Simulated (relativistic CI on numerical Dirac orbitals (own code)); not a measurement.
**Fl CX: sensitivity of the levels to the model**

Base calculation: Dirac-Coulomb-Breit CI, separate exchange-only KLI orbitals for each configuration, a model potential for QED, unscaled Slater integrals.

Configurations in the expansion (outside the closed core 1s2): 2s2 2p, 2s 2p2, 2p3, 2s2 3s, 2s2 3p, 2s2 3d, 2p2 3s, 2s 2p 3s, 2p2 3p, 2p2 3d, 2s2 4s, 2s 2p 3p, 2s2 4p, 2s2 4d, 2s2 4f, 2s 2p 3d. Levels of other configurations are missing.

Variants: (1) QED terms removed; (2) configuration mixing switched off. Shifts of the energy above 2s2 2p 2P°_1/2, in eV, for the lowest level and the first level of each name with at least 55 % of one term (blank where a level changes its place among those of its configuration and J or its character, or is not in the variant):

```csv
Level,Base,Δ(1),Δ(2)
2s2 2p 2P°_1/2,0.0,0.0,0.0
2s2 2p 2P°_3/2,12680.7,+15.7,+12.3
2s 2p2 4P_3/2,12977.9,+85.5,-2.9
2s 2p2 2D_5/2,13009.4,+85.5,-2.9
2s 2p2 2D_3/2,13170.3,+85.7,-2.2
2s 2p2 2P_1/2,13177.3,+85.7,-2.3
2s 2p2 4P_5/2,25701.4,+99.5,-3.8
2s 2p2 2S_1/2,25915.8,+99.7,-3.6
2s 2p2 2P_3/2,25919.3,+99.7,-3.2
2p3 4S°_3/2,26241.1,+171.7,-3.4
2p3 2D°_5/2,26250.1,+171.7,-3.2
2p3 2P°_1/2,26374.4,+171.7,-4.3
2s2 3s 2S_1/2,32765.0,+12.6,+18.2
2s2 3p 2P°_1/2,32907.3,+36.2,+25.0
```

At this charge energies of transitions that change n are usually good to better than 1 %, and those within a shell (Δn = 0) to a few per cent.

Ionisation energy from the two ground configurations alone: base 56172.1 eV; QED terms removed 56214.3 eV.

LS names give the leading component of a level, which can be under half, so a name can repeat, a term be missing and a line seem to break the LS rules.

Cost: 3 timed runs behind this took 0.16 to 0.41 s of wall time each, on one thread (processor not recorded).
